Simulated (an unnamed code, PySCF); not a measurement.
In(H)2(Me)(AsH3) (CH8AsIn), SMILES [AsH3].[CH3][InH2] (of its parts, which are bonded in the computed structure), neutral, multiplicity 1. Atoms are numbered in the order given.

```xyz
11

In     0.3576    -1.0946     0.0000
H      1.2449    -1.0793     1.5069
H      1.2449    -1.0793    -1.5069
C     -1.7838    -1.5740     0.0000
H     -1.9111    -2.6683     0.0000
H     -2.2781    -1.1724    -0.8972
H     -2.2781    -1.1724     0.8972
As    -0.0684     1.8865     0.0000
H     -0.8372     2.5611     1.1248
H     -0.8372     2.5611    -1.1248
H      1.0877     2.8732     0.0000
```
Charge 0, spin multiplicity 1.

Geometry optimised at B3LYP-D3(BJ)/def2-SVP. The structure was generated by enumeration; whether it is a known compound was not checked. The def2 effective core potentials stand for the cores of In; spin–orbit coupling is left out.

Vertical ionisation energy (IE) and electron affinity (EA) in eV. Rows of orbital energies are one-electron estimates. Where ΔSCF, EOM or ADC give a negative EA the extra electron is unbound and the value depends on the basis.

```tsv
level	IE	EA
−ε(HOMO), −ε(LUMO), r2SCAN/def2-TZVP (PySCF)	6.21	0.95
−ε(HOMO), −ε(LUMO), PBE/def2-TZVP (PySCF)	6.00	1.35
ΔSCF, PBE0/def2-SVPD (unnamed code), final states of multiplicity 2 and 2	9.07	-0.63
ΔSCF, PBE/def2-SVPD (unnamed code), final states of multiplicity 2 and 2	8.93	-0.47
```

Q: What vertical singlet–triplet gap does ΔSCF give with PBE0/def2-SVPD (unnamed code) and with PBE/def2-SVPD (unnamed code)? (Estimate from the structure and the level; the computed values follow.)

A: 5.22 and 4.94 eV (triplet above singlet where positive).
